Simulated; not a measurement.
C4H10N (SMILES CC[N]CC), doublet, geometry from GFN2-xTB; MP2/3-21G.

Input for the program:
Input:
```yaml
crystal:
  periodic: [false, false, false]
  atoms:
    - {symbol: C, position_ang: [2.41420175, -0.34345025, 0.14281502]}
    - {symbol: C, position_ang: [1.16763974, 0.52810595, 0.01830074]}
    - {symbol: N, position_ang: [0.01087284, -0.26216530, -0.10568121]}
    - {symbol: C, position_ang: [-1.20234091, 0.30860639, 0.31898561]}
    - {symbol: C, position_ang: [-2.38670022, -0.31966492, -0.41012277]}
    - {symbol: H, position_ang: [2.38461120, -0.90155214, 1.07484248]}
    - {symbol: H, position_ang: [2.44819262, -1.05167500, -0.67956766]}
    - {symbol: H, position_ang: [3.31033945, 0.27177488, 0.12601803]}
    - {symbol: H, position_ang: [1.10811988, 1.25155756, 0.85321283]}
    - {symbol: H, position_ang: [1.26205032, 1.13676036, -0.90043657]}
    - {symbol: H, position_ang: [-1.21851915, 1.41038286, 0.21983953]}
    - {symbol: H, position_ang: [-1.31345080, 0.10260467, 1.40003588]}
    - {symbol: H, position_ang: [-2.34651313, -1.40001468, -0.30873072]}
    - {symbol: H, position_ang: [-2.34420222, -0.07278670, -1.46760732]}
    - {symbol: H, position_ang: [-3.32354026, 0.04652218, 0.00229041]}
basis:
  gaussian:
    orbitals: 3-21G.json
magnetization: {spin_polarized: true, initial_magnetization: 1}
correlation: {method: mp2}
```
The basis file holds 3-21G in the JSON format of the Basis Set Exchange.

Output, abridged:

```
Functional definition: HF
845 factors; integrals over basis functions are off by at most 1.0e-3 eV
mean field evaluation 1: about -5725.2533 eV, gradient 2.0e1 eV
mean field evaluation 2: about -5725.7651 eV, gradient 2.0e1 eV
mean field evaluation 4: about -5728.3815 eV, gradient 2.6e0 eV
mean field evaluation 8: about -5728.4561 eV, gradient 2.9e-1 eV
mean field evaluation 16: about -5728.4574 eV, gradient 4.0e-6 eV
mean field -5728.45738891 eV, -210.5169261547 hartree, gradient 4.0e-6 eV, S^2 0.760811; 0 other end points of the search recorded, 0 dependent functions left out
5 core orbitals not correlated
reference -5728.45738891 eV, -210.5169261547 hartree; 16, 15 occupied and 44, 45 virtual orbitals, 845 factors
second order -12.09749897 eV of doubles, -0.00000000 eV of singles
Total energy: -5740.55488788 eV, -210.9615010417 hartree
```
